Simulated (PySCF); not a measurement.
From one molecule to another.

First species: C6H12N2Si.
SMILES with atom numbers: `[CH:1]1=[N:2][Si@H:3]([NH:4][CH:5]2[CH2:6][CH2:7][CH2:8]2)[CH2:9]1` (hydrogens: H10 on C1; H11 on Si3; H12 on N4; H13 on C5; H14, H15 on C6; H16, H17 on C7; H18, H19 on C8; H20, H21 on C9)

Structure used (GFN2-xTB), in Å, numbered top down from 1:
```xyz
21
C6H12N2Si angstrom
C      3.6477   -0.1765    0.7378
N      2.8249   -0.7630    1.5156
Si     1.4804    0.3413    1.0954
N      0.1274   -0.5138    0.5082
C     -1.1449    0.0544    0.1908
C     -1.5008    0.2393   -1.3026
C     -2.8616   -0.4232   -1.0411
C     -2.3706   -0.8675    0.3452
C      2.9697    0.9312    0.0030
H      4.6856   -0.4769    0.6529
H      1.0642    1.2988    2.1087
H      0.2648   -1.4211    0.0889
H     -1.2440    0.9812    0.7553
H     -1.5210    1.2633   -1.6680
H     -0.8567   -0.3556   -1.9475
H     -3.1410   -1.2217   -1.7245
H     -3.6760    0.2955   -0.9876
H     -2.0845   -1.9167    0.3788
H     -3.0275   -0.6547    1.1848
H      2.9358    0.7593   -1.0717
H      3.4192    1.9072    0.1771
```

Second species: C5H10OSi2.
Z-matrix (Å and degrees, GFN2-xTB geometry), rows numbered from 1:
```
C 
C   1  1.3203
C   2  1.4971  1  124.20
C   3  1.5113  2  110.36  1  -115.72
C   4  1.2875  3  125.22  2   -98.30
O   5  1.1689  4  174.47  3  -171.86
Si  4  1.8946  3  118.10  2    76.15
Si  7  2.3157  4  112.11  3   -67.60
H   1  1.0764  2  122.23  3   179.46
H   1  1.0780  2  121.54  3    -1.51
H   2  1.0825  1  120.65  3  -178.60
H   3  1.0919  2  109.92  1     4.84
H   3  1.0936  2  109.48  1   123.86
H   7  1.4734  4  103.99  3    55.60
H   7  1.4671  4  106.58  3   167.71
H   8  1.4648  7  112.34  4    93.25
H   8  1.4668  7  110.64  4  -148.23
H   8  1.4652  7  113.19  4   -28.16
```

Levels: PBE0/pcSseg-1 for dipole moment, HOMO energy, LUMO energy and HOMO–LUMO gap; GFN2-xTB for rotational constant A and rotational constant C. Geometries: GFN2-xTB. Each species is one conformer at its optimised geometry, gas phase, non-relativistic unless stated; the electronic structure was computed with PySCF and density fitting.

The conformers computed, where there is a choice (atom-mapped SMILES and torsion angles):
- `[CH:1]1=[N:2][Si@H:3]([NH:4][CH:5]2[CH2:6][CH2:7][CH2:8]2)[CH2:9]1`: N2–Si3–N4–C5 174°, Si3–N4–C5–C6 105°
- `[CH2:1]=[CH:2][CH2:3][C:4](=[C:5]=[O:6])[SiH2:7][SiH3:8]`: C1–C2–C3–C4 -116°, C2–C3–C4–C5 -98°, C3–C4–Si7–Si8 -68°

Q: Which has the higher rotational constant C?

A: The second: 0.739 GHz against 0.601 GHz, a difference of 0.138 GHz.

Q: Which has the higher HOMO–LUMO gap?

A: The first: 6.35 eV against 5.58 eV, a difference of 0.77 eV.

Q: Which has the higher rotational constant A?

A: The first: 4.341 GHz against 1.498 GHz, a difference of 2.843 GHz.

Q: Which has the higher dipole moment?

A: The first: 2.77 D against 1.86 D, a difference of 0.91 D.

Q: Which of the two has the higher HOMO energy, and by how much?

A: The first: -6.53 eV against -6.79 eV, a difference of 0.26 eV.

Q: Which has the higher LUMO energy?

A: The first: -0.18 eV against -1.21 eV, a difference of 1.03 eV.

On the first: The dipole equals about 9.2 × 10⁻³⁰ C·m (1 D = 3.33564 × 10⁻³⁰ C·m).

On the second: In atomic units the dipole is 0.73 e·bohr (1 au = 2.5417 D). A dipole of 1.86 D is allowed in C1, and pure rotational transitions are dipole-allowed.

Time and hardware: of two timed runs behind this (PBE0/pcSseg-1 NMR shielding; inputs of 18 to 21 atoms), the shorter took 48 s of wall time and the longer 64 s, on one thread of Arm Neoverse N1 or Arm Neoverse V1. The hosts were shared with other jobs.
